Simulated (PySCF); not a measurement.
Isomers of CH7B2N. Isolated molecules, 0 K electronic values unless said otherwise. One relaxed conformer stands for each flexible species; it need not be the lowest. Strings in code marks are SMILES.

The numbers are results of PySCF 2.14.0 with PBE-D3(BJ)/def2-TZVP // B3LYP-D3(BJ)/def2-TZVP, not measurements. All candidates: neutral, multiplicity 1. Excitations are Tamm–Dancoff values on a coarser integration grid. The basis has no diffuse functions, so Rydberg states are missing or too high.

```yaml
LUMO: -2.65 eV
HOMO: -5.21 eV
T1 excitation (TDA): 2.43 eV
```

Problem. Name which member has these values.
A. `BBCN`
B. `BCNB`
C. `BCBN`
D. `BC(B)N`

Solution. A, `BBCN`. The others give `BC(B)N`: -2.70 eV, -5.63 eV, 2.75 eV; `BCNB`: -2.68 eV, -6.54 eV, 3.69 eV; `BCBN`: -2.17 eV, -7.02 eV, 4.54 eV
